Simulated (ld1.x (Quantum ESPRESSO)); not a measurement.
## Before and after: TM potential for At

```
Element                 : At (Z = 85)
Generator               : ld1.x (Quantum ESPRESSO) 7.5
Type                    : norm-conserving Troullier–Martins (Kleinman–Bylander form)
Functional              : PBE
Relativity              : scalar-relativistic
Frozen core             : [Xe] 4f14 5d10
Valence charge          : 7
Reference configuration : 6s2 6p5
Partial waves           : 6s (bound): rc 1.35 bohr; 6p (bound): rc 1.95 bohr; 6d channel at -0.05 Ry: rc 1.70 bohr
Local potential         : all-electron potential smoothed inside 1.25 bohr (lloc = -1)
Core correction         : none
```

Change: functional LDA (PZ).

Cutoffs: the cutoffs (Ry, on a coarse ladder) from which the occupation-weighted sum of valence levels, in a spherical-Bessel basis at the reference potential, stays within 10 and 1 mRy of its value at 400 Ry; they do not see the model core or the augmentation charge, which bear on the density cutoff. Errors are all-electron minus pseudo energies relative to the spin-unpolarised reference configuration.

Task: How do hardness, ghosts and transferability respond?

Result: The potential gets neither clearly harder nor softer (100 Ry and 200 Ry → 100 Ry and 200 Ry); both files keep a bound ghost (d, p, s); the number of tests with a reliable result goes from 7 to 9; of the 7 tests that both files solve, the error grows in 1 and shrinks in 6 by more than 15 % and 0.3 meV (median size 7.0 → 3.5 meV).

| quantity | base | changed |
| --- | --- | --- |
| cutoff, loose | 100 Ry | 100 Ry |
| cutoff, tight | 200 Ry | 200 Ry |
| bound ghosts | s, d, p | s, d, p |
| error for 6s2 6p4, meV [ΔE 10.48 → 10.69 eV] | -7.0 | -1.1 |
| error for 6s2 6p3, meV [ΔE 29.19 → 29.65 eV] | -27 | +8.8 |
| error for 6s2 6p2, meV [ΔE 56.81 → 57.61 eV] | -64 | +44 |
| error for 6s2 6p5.3, meV [ΔE -1.68 → -1.73 eV] | +0.7 | +1.1 |
| error for 6s2 6p4.5, meV [ΔE 4.27 → 4.37 eV] | -2.4 | -1.2 |
| error for 6s1 6p6, meV [ΔE 12.87 → 12.98 eV] | +13 | +8.2 |
| error for 6s1 6p5, meV [ΔE 24.02 → 24.33 eV] | +5.5 | +3.5 |
| s: phases at 2.15 bohr within 0.05 rad from the reference energy up to (Ry; the scan ends near 5) | 2.8 | 2.9 |
| p: phases at 2.15 bohr within 0.05 rad from the reference energy up to (Ry; the scan ends near 5) | 4.0 | 4.1 |
| d: phases at 2.15 bohr within 0.05 rad from the reference energy up to (Ry; the scan ends near 5) | 1.2 | 1.1 |

 A true bound ghost makes a file unfit for plane-wave use even where its test errors are small: the radial tests pick states by their node count and pass the ghost by.

Run times: of two timed runs behind this, the shorter took 1.4 s of wall time and the longer 1.6 s, on one thread (processor not recorded).
